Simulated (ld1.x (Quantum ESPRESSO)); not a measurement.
Pseudopotential generation for thorium (Th): TM, LDA (PZ), scalar-relativistic.

ld1.x (Quantum ESPRESSO) 7.5 was run on this input:

```
&input
   title='Th', zed=90., rel=1, dft='PZ', iswitch=3,
   config='[Rn] 5f0 6d2 7s2 7p0',
   nld=4, rlderiv=3.40, eminld=-5.0, emaxld=5.0, deld=0.02
 /
 &inputp
   pseudotype=2, tm=.true., lloc=2,
   nlcc=.true., new_core_ps=.true., rcore=1.00,
   file_pseudopw='Th.UPF', file_wfcaegen='ae.wfc', file_wfcncgen='nc.wfc', file_beta='beta', file_chi='chi'
 /
4
6S  1  0   2.00   0.00  1.80  1.80  0.0
6P  2  1   6.00   0.00  2.40  2.40  0.0
5F  4  3   0.00   0.00  1.90  1.90  0.0
6D  3  2   2.00   0.00  3.15  3.15  0.0
 &test
   configts(1)='5f0 6s2 6p6 6d2 7s2 7p0'
 /
```

Command:

```bash
ld1.x < Th.in > Th.out
```

The program printed (shortened: banner, matrices, multipoles, cross overlaps and the repeated all-electron block are left out):

```
Program LD1 v.7.5
     --------------------------- All-electron run ----------------------------

     Th
     scalar relativistic calculation

     atomic number is 90.00
     dft =PZ   lsd =0 sic =0 latt =0  beta=0.20 tr2=1.0E-14
     Exchange-correlation= PZ
                           (   1   1   0   0   0   0   0)
     mesh =1289 r(mesh) =  99.50325 a.u. xmin = -7.00 dx = 0.01250
     1 Ry =  13.60569312 eV, c = 137.03599908

     n l     nl                  e(Ry)          e(Ha)          e(eV)
     1 0     1S 1( 2.00)     -8083.4838     -4041.7419   -109981.4004
     2 0     2S 1( 2.00)     -1499.0404      -749.5202    -20395.4837
     2 1     2P 1( 6.00)     -1254.3374      -627.1687    -17066.1291
     3 0     3S 1( 2.00)      -375.6835      -187.8417     -5111.4342
     3 1     3P 1( 6.00)      -307.4057      -153.7029     -4182.4677
     4 0     4S 1( 2.00)       -94.3935       -47.1968     -1284.2896
     4 1     4P 1( 6.00)       -72.0769       -36.0384      -980.6559
     3 2     3D 1(10.00)      -246.2382      -123.1191     -3350.2412
     5 0     5S 1( 2.00)       -20.8263       -10.4131      -283.3560
     5 1     5P 1( 6.00)       -14.0045        -7.0023      -190.5413
     4 2     4D 1(10.00)       -48.9803       -24.4902      -666.4114
     6 0     6S 1( 2.00)        -3.3929        -1.6965       -46.1630
     5 2     5D 1(10.00)        -6.6857        -3.3429       -90.9639
     4 3     4F 1(14.00)       -24.2343       -12.1171      -329.7244
     6 1     6P 1( 6.00)        -1.7254        -0.8627       -23.4759
     5 3     5F 1( 0.00)        -0.2931        -0.1465        -3.9874
     6 2     6D 1( 2.00)        -0.2360        -0.1180        -3.2114
     7 0     7S 1( 2.00)        -0.3361        -0.1681        -4.5732
     7 1     7P 1( 0.00)        -0.0983        -0.0491        -1.3369

     final scf error:  5.3E-15 reached in  32 iterations

     Etot =  -52868.530616 Ry,  -26434.265308 Ha, -719313.003428 eV

     Ekin =   61681.628240 Ry,   30840.814120 Ha,  839221.305160 eV
     Encl = -133416.667677 Ry,  -66708.333839 Ha,-1815226.237906 eV
     Eh   =   19746.917358 Ry,    9873.458679 Ha,  268670.497694 eV
     Exc  =    -880.408537 Ry,    -440.204268 Ha,  -11978.568376 eV

     normalization and overlap integrals

     s(1S/1S) =  1.000000  <r> =   0.0141  <r2> =    0.0003  r(max) =   0.0084
     s(2S/2S) =  1.000000  <r> =   0.0592  <r2> =    0.0042  r(max) =   0.0498
     s(2P/2P) =  1.000000  <r> =   0.0549  <r2> =    0.0037  r(max) =   0.0423
     s(3S/3S) =  1.000000  <r> =   0.1528  <r2> =    0.0267  r(max) =   0.1405
     s(3P/3P) =  1.000000  <r> =   0.1566  <r2> =    0.0285  r(max) =   0.1441
     s(4S/4S) =  1.000000  <r> =   0.3318  <r2> =    0.1242  r(max) =   0.3167
     s(4P/4P) =  1.000000  <r> =   0.3567  <r2> =    0.1445  r(max) =   0.3371
     s(3D/3D) =  1.000000  <r> =   0.1422  <r2> =    0.0236  r(max) =   0.1165
     s(5S/5S) =  1.000000  <r> =   0.6968  <r2> =    0.5425  r(max) =   0.6621
     s(5P/5P) =  1.000000  <r> =   0.7848  <r2> =    0.6911  r(max) =   0.7318
     s(4D/4D) =  1.000000  <r> =   0.3709  <r2> =    0.1583  r(max) =   0.3371
     s(6S/6S) =  1.000000  <r> =   1.5311  <r2> =    2.6170  r(max) =   1.4017
     s(5D/5D) =  1.000000  <r> =   0.9291  <r2> =    0.9804  r(max) =   0.8396
     s(4F/4F) =  1.000000  <r> =   0.3703  <r2> =    0.1610  r(max) =   0.2975
     s(6P/6P) =  1.000000  <r> =   1.8761  <r2> =    3.9585  r(max) =   1.6698
     s(5F/5F) =  1.000000  <r> =   1.5980  <r2> =    3.2040  r(max) =   1.1476
     s(6D/6D) =  1.000000  <r> =   3.1448  <r2> =   11.6752  r(max) =   2.4295
     s(7S/7S) =  1.000000  <r> =   4.0393  <r2> =   18.3962  r(max) =   3.4910
     s(7P/7P) =  1.000000  <r> =   5.8437  <r2> =   38.9934  r(max) =   4.8924

     ------------------------ End of All-electron run ------------------------

     --------------------- Generating NC pseudopotential ---------------------

      Generating local pot.: lloc=2, matching radius rcloc =   3.1500

      Computing core charge for nlcc:

       r > 1.00 : true rho core
      Core charge pseudized with two Bessel functions
      Integrated core pseudo-charge :  31.94

      Wfc   6S  rcut= 1.822  Using Troullier-Martins method

      Wfc   6P  rcut= 2.399  Using Troullier-Martins method

      Wfc   5F  rcut= 1.916  Using Troullier-Martins method

     ------------------- End of pseudopotential generation -------------------

     Computing logarithmic derivative in   3.38367

       Warning: n=1, l=0 expected 0 nodes, found 1
       Setting wfc to zero for this iteration
       (This warning will only be printed once per wavefunction)

       Warning: n=2, l=1 expected 0 nodes, found 1
       Setting wfc to zero for this iteration
       (This warning will only be printed once per wavefunction)

     Computing logarithmic derivative in   3.38367
     Computing the partial wave expansion
     R is outside the sphere for l=    0 j= 0.00
     R is outside the sphere for l=    1 j= 0.00
       no projector for channel:   2
     R is outside the sphere for l=    3 j= 0.00

     ---------------------- Testing the pseudopotential ----------------------

     Th
     scalar relativistic calculation

     atomic number is 90.00   valence charge is 12.00
     dft =PZ   lsd =0 sic =0 latt =0  beta=0.20 tr2=1.0E-14
     mesh =1289 r(mesh) =  99.50325 xmin = -7.00 dx = 0.01250

     n l     nl             e AE (Ry)        e PS (Ry)    De AE-PS (Ry)
     4 3     5F   1( 0.00)       -0.29307       -0.29307       -0.00000
     1 0     6S   1( 2.00)       -3.39292       -3.39293        0.00001
     2 1     6P   1( 6.00)       -1.72545       -1.72545        0.00000
     3 2     6D   1( 2.00)       -0.23603       -0.23603        0.00000
     2 0     7S   1( 2.00)       -0.33612       -0.42128        0.08515  !
     3 1     7P   1( 0.00)       -0.09826       -0.10201        0.00375

     eps = 9.4E-15  iter = 14

     Etot =  -52868.530616 Ry,  -26434.265308 Ha, -719313.003428 eV
     Etotps =  -161.505921 Ry,     -80.752960 Ha,   -2197.399994 eV

     Ekin =      16.717343 Ry,       8.358672 Ha,     227.451041 eV
     Encl =    -131.158750 Ry,     -65.579375 Ha,   -1784.505702 eV
     Ehrt =      58.339289 Ry,      29.169644 Ha,     793.746463 eV
     Ecxc =     -99.462105 Ry,     -49.731053 Ha,   -1353.250882 eV
     (Ecc =     -86.435555 Ry,     -43.217778 Ha,   -1176.015643 eV)
     Epseu=      -5.941698 Ry,      -2.970849 Ha,     -80.840914 eV

     ---------------------- End of pseudopotential test ----------------------
```

The potential misses its own reference levels by up to 1.2 eV, so it is not fit for use. ld1.x takes every shell without a wave as core, so the model core holds the 7s electrons as well and exchange and correlation see them twice. This cancels in the reference configuration, but the file is broken for other ones, and its errors say nothing about a proper core correction.

Generation and configuration tests took about 2.6 s on one core of a shared server CPU.

Transferability test of the new file with ld1.x, input:

```
&input
   title='Th', zed=90., rel=1, dft='PZ', iswitch=2,
   config='[Rn] 5f0 6d2 7s2 7p0'
 /
 &test
   file_pseudo='Th.UPF', nconf=10,
   configts(1)='5f0 6s2 6p6 6d2 7s2 7p0',
   configts(2)='5f0 6s2 6p6 6d2 7s1 7p0',
   configts(3)='5f0 6s2 6p6 6d2 7s0 7p0',
   configts(4)='5f0 6s2 6p6 6d1 7s0 7p0',
   configts(5)='5f0 6s2 6p6 6d1 7s2 7p0',
   configts(6)='5f0 6s2 6p6 6d2.5 7s1.5 7p0',
   configts(7)='5f0 6s2 6p5 6d2 7s2 7p0',
   configts(8)='5f0 6s2 6p6 6d2 7s0 7p2',
   configts(9)='5f0 6s2 6p6 6d2 7s2 7p0', lsdts(9)=1,
   configts(10)='5f0 6s2 6p6 6d2 7s1 7p0', lsdts(10)=1
 /
```

```bash
ld1.x < Th.test.in > Th.test.out
```

Pseudopotential blocks of its output, shortened (energy terms left out; the distinct warnings before each block abridged to one line each):

```
     Warning: n=1, l=0 expected 0 nodes, found 1
     Warning: n=2, l=1 expected 0 nodes, found 1
     ---------------------- Testing the pseudopotential ----------------------

     n l     nl             e AE (Ry)        e PS (Ry)    De AE-PS (Ry)
     4 3     5F   1( 0.00)       -0.29307       -0.29307       -0.00000
     1 0     6S   1( 2.00)       -3.39292       -3.39293        0.00001
     2 1     6P   1( 6.00)       -1.72545       -1.72545        0.00000
     3 2     6D   1( 2.00)       -0.23603       -0.23603        0.00000
     2 0     7S   1( 2.00)       -0.33612       -0.42128        0.08515  !
     3 1     7P   1( 0.00)       -0.09826       -0.10201        0.00375

     eps = 9.0E-16  iter = 15

     Etot =  -52868.530616 Ry,  -26434.265308 Ha, -719313.003428 eV
     Etotps =  -161.505921 Ry,     -80.752961 Ha,   -2197.400000 eV

     ---------------------- End of pseudopotential test ----------------------

          Warning: n=4, l=3 expected 0 nodes, found 1
     ---------------------- Testing the pseudopotential ----------------------

     n l     nl             e AE (Ry)        e PS (Ry)    De AE-PS (Ry)
     4 3     5F   1( 0.00)       -0.73691       -0.81271        0.07580  !
     1 0     6S   1( 2.00)       -3.83927       -3.91192        0.07265  !
     2 1     6P   1( 6.00)       -2.16959       -2.23181        0.06222  !
     3 2     6D   1( 2.00)       -0.64933       -0.69364        0.04431  !
     2 0     7S   1( 1.00)       -0.71419       -0.87445        0.16026  !
     3 1     7P   1( 0.00)       -0.41514       -0.45615        0.04101  !

     eps = 3.5E-15  iter = 17

     Etot =  -52868.009188 Ry,  -26434.004594 Ha, -719305.909038 eV
     Etotps =  -160.864535 Ry,     -80.432268 Ha,   -2188.673498 eV
     dEtot_ae =       0.521428 Ry
     dEtot_ps =       0.641386 Ry,   Delta E=      -0.119958 Ry

     ---------------------- End of pseudopotential test ----------------------

          ---------------------- Testing the pseudopotential ----------------------

     n l     nl             e AE (Ry)        e PS (Ry)    De AE-PS (Ry)
     4 3     5F   1( 0.00)       -1.24217       -1.44477        0.20260  !
     1 0     6S   1( 2.00)       -4.34841       -4.53898        0.19057  !
     2 1     6P   1( 6.00)       -2.67314       -2.83233        0.15918  !
     3 2     6D   1( 2.00)       -1.11047       -1.22306        0.11259  !
     2 0     7S   1( 0.00)       -1.12429       -1.42049        0.29620  !
     3 1     7P   1( 0.00)       -0.76441       -0.87171        0.10731  !

     eps = 6.4E-15  iter =  9

     Etot =  -52867.091889 Ry,  -26433.545945 Ha, -719293.428548 eV
     Etotps =  -159.726994 Ry,     -79.863497 Ha,   -2173.196462 eV
     dEtot_ae =       1.438727 Ry
     dEtot_ps =       1.778927 Ry,   Delta E=      -0.340200 Ry

     ---------------------- End of pseudopotential test ----------------------

          ---------------------- Testing the pseudopotential ----------------------

     n l     nl             e AE (Ry)        e PS (Ry)    De AE-PS (Ry)
     4 3     5F   1( 0.00)       -1.92221       -2.14107        0.21886  !
     1 0     6S   1( 2.00)       -5.03634       -5.24206        0.20571  !
     2 1     6P   1( 6.00)       -3.33939       -3.51544        0.17606  !
     3 2     6D   1( 1.00)       -1.69628       -1.83288        0.13660  !
     2 0     7S   1( 0.00)       -1.62433       -2.02176        0.39743  !
     3 1     7P   1( 0.00)       -1.19248       -1.34584        0.15337  !

     eps = 1.4E-15  iter =  7

     Etot =  -52865.693292 Ry,  -26432.846646 Ha, -719274.399663 eV
     Etotps =  -158.203457 Ry,     -79.101728 Ha,   -2152.467682 eV
     dEtot_ae =       2.837324 Ry
     dEtot_ps =       3.302464 Ry,   Delta E=      -0.465140 Ry

     ---------------------- End of pseudopotential test ----------------------

          ---------------------- Testing the pseudopotential ----------------------

     n l     nl             e AE (Ry)        e PS (Ry)    De AE-PS (Ry)
     4 3     5F   1( 0.00)       -0.83468       -0.82553       -0.00915  !
     1 0     6S   1( 2.00)       -3.94134       -3.93572       -0.00562  !
     2 1     6P   1( 6.00)       -2.26215       -2.26386        0.00171
     3 2     6D   1( 1.00)       -0.71201       -0.72337        0.01136  !
     2 0     7S   1( 2.00)       -0.75708       -0.88021        0.12313  !
     3 1     7P   1( 0.00)       -0.44328       -0.46642        0.02314  !

     eps = 1.3E-15  iter = 15

     Etot =  -52868.064086 Ry,  -26434.032043 Ha, -719306.655959 eV
     Etotps =  -161.033120 Ry,     -80.516560 Ha,   -2190.967213 eV
     dEtot_ae =       0.466530 Ry
     dEtot_ps =       0.472801 Ry,   Delta E=      -0.006271 Ry

     ---------------------- End of pseudopotential test ----------------------

          ---------------------- Testing the pseudopotential ----------------------

     n l     nl             e AE (Ry)        e PS (Ry)    De AE-PS (Ry)
     4 3     5F   1( 0.00)       -0.25702       -0.28889        0.03187  !
     1 0     6S   1( 2.00)       -3.35475       -3.38440        0.02965  !
     2 1     6P   1( 6.00)       -1.69075       -1.71345        0.02270  !
     3 2     6D   1( 2.50)       -0.21488       -0.22593        0.01106  !
     2 0     7S   1( 1.50)       -0.32267       -0.41924        0.09656  !
     3 1     7P   1( 0.00)       -0.09234       -0.10007        0.00773  !

     eps = 9.3E-15  iter = 18

     Etot =  -52868.478741 Ry,  -26434.239371 Ha, -719312.297630 eV
     Etotps =  -161.411282 Ry,     -80.705641 Ha,   -2196.112369 eV
     dEtot_ae =       0.051875 Ry
     dEtot_ps =       0.094639 Ry,   Delta E=      -0.042764 Ry

     ---------------------- End of pseudopotential test ----------------------

          Warning: n=2, l=0 expected 1 nodes, found 2
     ---------------------- Testing the pseudopotential ----------------------

     n l     nl             e AE (Ry)        e PS (Ry)    De AE-PS (Ry)
     4 3     5F   1( 0.00)       -0.98498       -0.95017       -0.03481  !
     1 0     6S   1( 2.00)       -4.09066       -4.06210       -0.02855  !
     2 1     6P   1( 5.00)       -2.38266       -2.36671       -0.01595  !
     3 2     6D   1( 2.00)       -0.77592       -0.77627        0.00035
     2 0     7S   1( 2.00)       -0.79060       -0.92980        0.13920  !
     3 1     7P   1( 0.00)       -0.45953       -0.48137        0.02183  !

     eps = 3.4E-15  iter = 17

     Etot =  -52866.487101 Ry,  -26433.243551 Ha, -719285.199991 eV
     Etotps =  -159.467228 Ry,     -79.733614 Ha,   -2169.662166 eV
     dEtot_ae =       2.043515 Ry
     dEtot_ps =       2.038693 Ry,   Delta E=       0.004822 Ry

     ---------------------- End of pseudopotential test ----------------------

          ---------------------- Testing the pseudopotential ----------------------

     n l     nl             e AE (Ry)        e PS (Ry)    De AE-PS (Ry)
     4 3     5F   1( 0.00)       -0.47503       -0.60637        0.13134  !
     1 0     6S   1( 2.00)       -3.57903       -3.70004        0.12102  !
     2 1     6P   1( 6.00)       -1.90690       -2.00042        0.09352  !
     3 2     6D   1( 2.00)       -0.38026       -0.42817        0.04791  !
     2 0     7S   1( 0.00)       -0.44817       -0.58262        0.13445  !
     3 1     7P   1( 2.00)       -0.18014       -0.19751        0.01737  !

     eps = 8.3E-15  iter = 17

     Etot =  -52868.025781 Ry,  -26434.012890 Ha, -719306.134795 eV
     Etotps =  -160.767619 Ry,     -80.383810 Ha,   -2187.354894 eV
     dEtot_ae =       0.504835 Ry
     dEtot_ps =       0.738302 Ry,   Delta E=      -0.233466 Ry

     ---------------------- End of pseudopotential test ----------------------

          ---------------------- Testing the pseudopotential ----------------------

     n l     nl             e AE (Ry)        e PS (Ry)    De AE-PS (Ry)
     4 3     5F   1( 0.00)       -0.30015       -0.30075        0.00060
     1 0     6S   1( 1.00)       -3.39954       -3.40111        0.00157
     2 1     6P   1( 3.00)       -1.74001       -1.73975       -0.00026
     3 2     6D   1( 2.00)       -0.25713       -0.25436       -0.00277
     2 0     7S   1( 1.00)       -0.35313       -0.43532        0.08218  !
     3 1     7P   1( 0.00)       -0.10606       -0.10858        0.00251
     4 3     5F   2( 0.00)       -0.27460       -0.27450       -0.00010
     1 0     6S   2( 1.00)       -3.37481       -3.37343       -0.00137
     2 1     6P   2( 3.00)       -1.69917       -1.69952        0.00035
     3 2     6D   2( 0.00)       -0.20485       -0.20836        0.00351
     2 0     7S   2( 1.00)       -0.31135       -0.39921        0.08786  !
     3 1     7P   2( 0.00)       -0.08681       -0.09184        0.00503  !

     eps = 9.4E-16  iter = 18

     Etot =  -52868.556598 Ry,  -26434.278299 Ha, -719313.356929 eV
     Etotps =  -161.528883 Ry,     -80.764441 Ha,   -2197.712411 eV
     dEtot_ae =      -0.025982 Ry
     dEtot_ps =      -0.022962 Ry,   Delta E=      -0.003020 Ry

     ---------------------- End of pseudopotential test ----------------------

          ---------------------- Testing the pseudopotential ----------------------

     n l     nl             e AE (Ry)        e PS (Ry)    De AE-PS (Ry)
     4 3     5F   1( 0.00)       -0.74652       -0.82587        0.07935  !
     1 0     6S   1( 1.00)       -3.84754       -3.92456        0.07702  !
     2 1     6P   1( 3.00)       -2.18802       -2.25263        0.06461  !
     3 2     6D   1( 2.00)       -0.68268       -0.72372        0.04104  !
     2 0     7S   1( 1.00)       -0.74740       -0.89983        0.15243  !
     3 1     7P   1( 0.00)       -0.43685       -0.47161        0.03476  !
     4 3     5F   2( 0.00)       -0.71081       -0.78668        0.07587  !
     1 0     6S   2( 1.00)       -3.81581       -3.88650        0.07070  !
     2 1     6P   2( 3.00)       -2.13404       -2.19683        0.06279  !
     3 2     6D   2( 0.00)       -0.58870       -0.64822        0.05952  !
     2 0     7S   2( 0.00)       -0.64685       -0.83504        0.18819  !
     3 1     7P   2( 0.00)       -0.36308       -0.43267        0.06959  !

     eps = 6.9E-15  iter = 18

     Etot =  -52868.075521 Ry,  -26434.037761 Ha, -719306.811543 eV
     Etotps =  -160.917764 Ry,     -80.458882 Ha,   -2189.397709 eV
     dEtot_ae =       0.455095 Ry
     dEtot_ps =       0.588158 Ry,   Delta E=      -0.133062 Ry

     ---------------------- End of pseudopotential test ----------------------
```
